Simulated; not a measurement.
Reactions of AlH$_{6}$NOSi (`[NH2][Al]([OH])[SiH3]`).

Computed with an electronic-structure code on PBE0-D4/def2-TZVP structures; ΔE is electronic, products minus reactants. CCSD(T)/CBS adds triple-zeta CCSD(T) − MP2 to the extrapolated MP2 energy (def2 sets, frozen cores). This one scheme is used for every species, atoms too. Open shells (•) are unrestricted, without spin–orbit coupling. Spin–orbit coupling would lower the free atoms: a little for Al, O, Si. Bonds to Ga, Zn are less sure, by a few kJ/mol each and by 10 to 20 or more in all where they break to atoms, as the def2 sets lack core-valence functions. Scalar relativity is left out up to krypton. One conformer a species, not always the lowest.

Problem. Order these by ΔE at CCSD(T)/CBS, lowest first. (Estimate.)
A. `[NH2][Al]([OH])[SiH3]` + H₂O → `[OH][Al]([OH])[SiH3]` + NH₃
B. `[NH2][Al]([OH])[SiH3]` + `CBOCN` → `[CH3][Al]([OH])[SiH3]` + `NBOCN`
C. `[NH2][Al]([OH])[SiH3]` + CH₃NH₂ → `C[NH][Al]([NH2])[OH]` + SiH₄
D. `[NH2][Al]([OH])[SiH3]` + `[NH2][GaH][SiH2]O` → `[NH2][Al]([SiH3])[SiH2]O` + `[NH2][GaH][OH]`
E. `[NH2][Al]([OH])[SiH3]` + `O[SiH3]` → `[NH2][Al]([SiH3])[SiH2]O` + H₂O
F. `[NH2][Al]([OH])[SiH3]` + `F[CH2][Zn][F]` → `[NH2][Al]([OH])[F]` + `[F][Zn][CH2][SiH3]`
G. `[NH2][Al]([OH])[SiH3]` → Al• + 6 H• + N• + O• + Si•
H. `[NH2][Al]([OH])[SiH3]` → `[NH2][AlH][OH]` + `[SiH2]`

Solution. F (-306.2 kJ/mol), C (-71.6 kJ/mol), A (-45.2 kJ/mol), B (-11.0 kJ/mol), D (+94.1 kJ/mol), E (+142.3 kJ/mol), H (+244.0 kJ/mol), G (+3297.3 kJ/mol).

Largest T1 diagnostic: 0.018, for Al•.

Wall times of runs on species here (3 to 13 atoms): PBE0-D4/def2-TZVP relaxation (19 runs), 0.8 s to 1.9 min each; PBE0-D4/def2-TZVP vibrational analysis (15 runs), 0.8 s to 4 min each. They ran on 2 to 4 threads of various AMD EPYC, Arm Neoverse and Intel Xeon processors (where recorded). Some hosts were shared, and the program was a development build.
